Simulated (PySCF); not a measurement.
Compound: [RuCp(CO)2(H2S)]+, C7H7O2RuS (charge +1 and singlet state).
Bonds: Ru1–C2, Ru1–C3, Ru1–C4, Ru1–C5, Ru1–C6, Ru1–C12, Ru1–C14, Ru1–S16, C2–C3, C2–C6, C3–C4, C4–C5, C5–C6, C12–O13, C14–O15. Hydrogens: H7 on C2; H8 on C3; H9 on C4; H10 on C5; H11 on C6; H17, H18 on S16.

Computed by this run: PySCF 2.14.0, PBE0-D3(BJ)/def2-SVP geometry optimisation, gas phase, def2 core potentials past Kr; density fitting, grid level 1; the optimiser is geomeTRIC in internal coordinates, started from a GFN2-xTB structure with every atom displaced at random (about 0.03 Å).

Step 0: E = -24851.1863 eV
```
atom  x, y, z in Å  |  force x, y, z in eV/Å
Ru1     0.0801    0.1115   -0.4591   -2.386   1.052  -0.429
C2      0.3952   -1.0875    1.3161   -0.341  -0.115   0.466
C3     -1.0495   -0.7380    1.2673    6.477   2.950   0.256
C4     -1.0010    0.6666    1.4202   -8.793  -0.661   0.662
C5      0.2168    1.1888    1.4456    4.221   3.119   1.108
C6      1.1367    0.1243    1.4710    0.005  -1.799  -0.089
H7      0.8308   -2.0857    1.4148   -0.129   0.039  -0.211
H8     -1.7570   -1.4252    1.3365   -3.935  -2.953   0.071
H9     -2.0217    1.2351    1.6330    2.279  -0.828  -0.913
H10     0.4626    2.2274    1.7564   -0.157  -0.546  -0.694
H11     2.1842    0.1765    1.6956    0.728   0.119  -0.208
C12     1.5326    0.7086   -1.4527   -5.394  -2.698   3.655
O13     2.3738    1.0745   -2.0312    6.289   2.775  -4.218
C14    -1.1095    1.3226   -1.4938    4.039  -4.336   2.961
O15    -1.7572    2.0009   -2.0581   -3.298   3.474  -2.667
S16    -0.4716   -1.8651   -1.8417   -0.346   0.766   0.471
H17    -0.8276   -1.3988   -3.0655   -0.049   0.027   0.091
H18     0.7258   -2.2196   -2.2763    0.791  -0.384  -0.314
```

Step 1: E = -24852.5084 eV
```
atom  x, y, z in Å  |  force x, y, z in eV/Å
Ru1     0.0521    0.1255   -0.4436   -0.743   0.826  -0.536
C2      0.4017   -1.1045    1.3423   -0.333   0.623   0.414
C3     -1.0080   -0.7200    1.3063    0.635  -0.883   0.415
C4     -1.1009    0.6883    1.4253   -0.233  -1.171   0.070
C5      0.2151    1.1999    1.4686    0.879   0.401   0.426
C6      1.1418    0.0975    1.4753   -0.126  -0.239   0.240
H7      0.8275   -2.1063    1.4064   -0.170  -0.041  -0.144
H8     -1.7971   -1.4685    1.3620   -0.304   0.224  -0.287
H9     -2.0420    1.2200    1.5323   -0.043   0.299  -0.250
H10     0.4757    2.2294    1.7060    0.063   0.136  -0.333
H11     2.2194    0.1461    1.6414   -0.012   0.169  -0.227
C12     1.5465    0.7123   -1.4710   -1.040  -0.599   0.743
O13     2.4300    1.0872   -2.0626    0.946   0.405  -0.593
C14    -1.0884    1.2661   -1.4743    1.114  -1.035   0.643
O15    -1.7621    1.9632   -2.0458   -0.843   0.817  -0.612
S16    -0.4665   -1.8025   -1.8047    0.294   0.147   0.063
H17    -0.8434   -1.3172   -3.0121   -0.029  -0.011   0.000
H18     0.7423   -2.1996   -2.2741   -0.056  -0.069  -0.033
```

Step 2: E = -24852.6326 eV
```
atom  x, y, z in Å  |  force x, y, z in eV/Å
Ru1     0.0426    0.1343   -0.4343   -0.297   0.298  -0.254
C2      0.3914   -1.0958    1.3676    0.272  -0.047   0.267
C3     -1.0079   -0.7505    1.3195    0.236  -0.203   0.330
C4     -1.0912    0.6595    1.4267   -0.097  -0.231   0.062
C5      0.2313    1.2111    1.4740    0.089  -0.376   0.216
C6      1.1456    0.0984    1.4855   -0.121  -0.009   0.203
H7      0.8085   -2.1007    1.4119   -0.030  -0.067  -0.113
H8     -1.8223   -1.4868    1.3298    0.072   0.363  -0.166
H9     -2.0264    1.2071    1.4892   -0.113   0.244  -0.156
H10     0.4941    2.2522    1.6554   -0.033   0.050  -0.189
H11     2.2285    0.1563    1.6100   -0.037   0.035  -0.134
C12     1.5364    0.7145   -1.4528    0.052  -0.089   0.020
O13     2.4344    1.0930   -2.0397   -0.074  -0.036   0.075
C14    -1.0771    1.2508   -1.4624    0.031   0.042  -0.059
O15    -1.7664    1.9516   -2.0318   -0.091   0.058  -0.059
S16    -0.4566   -1.7799   -1.7910    0.228   0.001  -0.040
H17    -0.8563   -1.2975   -2.9923   -0.026  -0.020  -0.001
H18     0.7352   -2.2008   -2.2875   -0.060  -0.013  -0.001
```

**Question.** Estimate the geometry and energy of step 3. (The exact step hangs on the optimiser's Hessian estimate; all steps are aligned on step 2, rigid shifts and turns removed.)

**Answer.** E = -24852.6769 eV, largest force 0.538 eV/Å
```
atom  x, y, z in Å  |  force x, y, z in eV/Å
Ru1     0.0325    0.1409   -0.4250   -0.169   0.002  -0.137
C2      0.4042   -1.1045    1.3946    0.155  -0.022   0.060
C3     -0.9905   -0.7577    1.3425   -0.302  -0.109   0.133
C4     -1.0975    0.6514    1.4303    0.185   0.072   0.055
C5      0.2336    1.1999    1.4840   -0.141  -0.150   0.104
C6      1.1495    0.0924    1.5047   -0.047   0.103   0.059
H7      0.8167   -2.1133    1.4109   -0.020  -0.005  -0.052
H8     -1.8227   -1.4686    1.3119    0.112   0.147  -0.065
H9     -2.0294    1.2240    1.4447    0.111  -0.050  -0.041
H10     0.4936    2.2491    1.6171   -0.009   0.016  -0.070
H11     2.2339    0.1638    1.5922    0.003   0.011  -0.040
C12     1.5271    0.7053   -1.4362    0.449   0.172  -0.243
O13     2.4363    1.0780   -2.0164   -0.382  -0.186   0.265
C14    -1.0869    1.2554   -1.4592   -0.309   0.367  -0.209
O15    -1.7869    1.9548   -2.0272    0.305  -0.317   0.208
S16    -0.4408   -1.7668   -1.7920    0.082  -0.056  -0.044
H17    -0.8661   -1.2920   -2.9877   -0.021  -0.017   0.006
H18     0.7371   -2.1952   -2.3114   -0.003   0.023   0.008
```

The energy changes by -0.0443 eV. The first-order estimate −F·Δx gives -0.0788 eV and the mean of the old and new forces, exact on a quadratic surface, -0.0437 eV. The step makes an angle of 50° with the force vector and moves no atom by more than 0.048 Å.

The cost below is that of the whole optimisation. Hardware: Arm Neoverse V2, one thread, shared host. Cost: 10 min, 1.1 GiB resident at most.
